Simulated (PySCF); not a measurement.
Here is a job for PySCF.
```python
from pyscf import gto, scf, mcscf, mp
import numpy

mol = gto.M(
    atom='''
O    -0.069457    1.073263   -0.188815
O     0.003625   -0.005920    0.409754
O     0.065833   -1.067343   -0.220940
''',
    basis='cc-pvdz',
    charge=0,
    spin=0,
    verbose=4,
)

mf = scf.RHF(mol)
mf.kernel()
mc = mcscf.CASSCF(mf, 2, 2)
mc.fix_spin_(ss=0.0)
noons, natorbs = mcscf.addons.make_natural_orbitals(mp.MP2(mf).run())
mc.kernel(natorbs)
occ = numpy.linalg.eigvalsh(mc.fcisolver.make_rdm1(mc.ci, mc.ncas, mc.nelecas))[::-1]
ss = mc.fcisolver.spin_square(mc.ci, mc.ncas, mc.nelecas)[0]
print('natural occupations', occ.round(4), ' <S^2>', round(ss, 4))
```

**Question.** What does this run give for the SCF-reference HOMO energy, total energy, nuclear repulsion energy, SCF-reference Mulliken (on the basis functions themselves) charges in atom order?

**Answer.** 
| Property | Result |
|---|---|
| SCF-reference HOMO energy | -13.22 eV |
| total energy | -224.359959 Ha |
| nuclear repulsion energy | 70.5795 Eh |
| SCF-reference Mulliken (on the basis functions themselves) charges in atom order | O1 -0.14, O2 0.27, O3 -0.14 |
